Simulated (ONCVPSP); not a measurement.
# Varying the ONCV potential for Ra

Base potential:

- Element: radium (Ra)
- Generator: ONCVPSP 4.0.1
- Type: optimised norm-conserving Vanderbilt (ONCV)
- Functional: PW91
- Relativity: scalar-relativistic
- Frozen core: [Xe] 4f14 5d10
- Valence charge: 10
- Reference configuration: 6s2 6p6 7s2
- Partial waves: 6s+7s: rc 2.45 bohr, ncon 4, nbas 8, qcut 3.7 1/bohr, 2 projectors; 6p: rc 2.35 bohr, ncon 4, nbas 7, qcut 3.2 1/bohr, 3 projectors, debl 2 Ha; d scattering state at 0.11 Ha: rc 1.95 bohr, ncon 4, nbas 8, qcut 5.4 1/bohr, 2 projectors, debl 2.6 Ha
- Local potential: polynomial inside 1.60 bohr (lpopt 5, dvloc0 6 Ha)
- Core correction: none

Cutoffs, loose and tight: the cutoffs (Ha) at which the residual kinetic energy of the hardest occupied pseudo-wave falls to 1 and 0.1 mHa per electron. They do not see the model core or the augmentation charge, which bear on the density cutoff. Test errors are all-electron minus pseudo excitation energies from the reference, over the configurations 6s2 6p6 7s1; 6s2 6p6 7s0; 6s2 6p6 7s1.5; 6s2 6p6 7s1 7p1. A dash means not determined; rows that change the core or the reference have their own tests.

For the base: The cutoffs count occupied waves only; projector 2 of the d channel, the hardest unoccupied one, needs 74 Ha at the loose tolerance.

A true bound ghost makes a file unfit for plane-wave use even where its test errors are small: the radial tests pick states by their node count and pass the ghost by.

| change | outcome | cutoff, loose | cutoff, tight | bound ghosts | GHOST(+) flags above zero | largest test error (meV) |
| --- | --- | --- | --- | --- | --- | --- |
| base | generated | 19 Ha | 26 Ha | d | s | -2.0 |
| p: qcut 2.5 | generated | 20 Ha | 26 Ha | d | s | -1.9 |
| p: qcut 2.9 | generated | 20 Ha | 26 Ha | d | s | -1.9 |
| p: qcut 3.4 | generated | 15 Ha | 26 Ha | d | s | -2.0 |
| p: qcut 3.8 | generated | 8.8 Ha | 25 Ha | d | s | -2.0 |

Question: What comes out with this change to the base: p: qcut 4.4?

Answer: outcome: generated; cutoff, loose: 8.4 Ha; cutoff, tight: 24 Ha; bound ghosts: d; GHOST(+) flags above zero: s; largest test error (meV): -2.0.

Question: What comes out with this change to the base: p: qcut 2?

Answer: outcome: generated; cutoff, loose: 14 Ha; cutoff, tight: 26 Ha; bound ghosts: d; GHOST(+) flags above zero: s; largest test error (meV): -2.0.

Question: What comes out with this change to the base: p: qcut 4.8?

Answer: outcome: generated; cutoff, loose: 9.0 Ha; cutoff, tight: 24 Ha; bound ghosts: d; GHOST(+) flags above zero: s; largest test error (meV): -1.9.

Reading the sweep of the qcut of the p channel (base included, trends over the rows without a ghost): Bound ghosts are found at 2, 2.5, 2.9, 3.2, 3.4, 3.8, 4.4, 4.8 1/bohr. Every judged row has one, so this setting neither creates nor removes them.

Time and hardware: 8 timed runs behind this needed 6.6 to 7.2 s of wall time each (median 6.7 s), on one thread (processor not recorded).
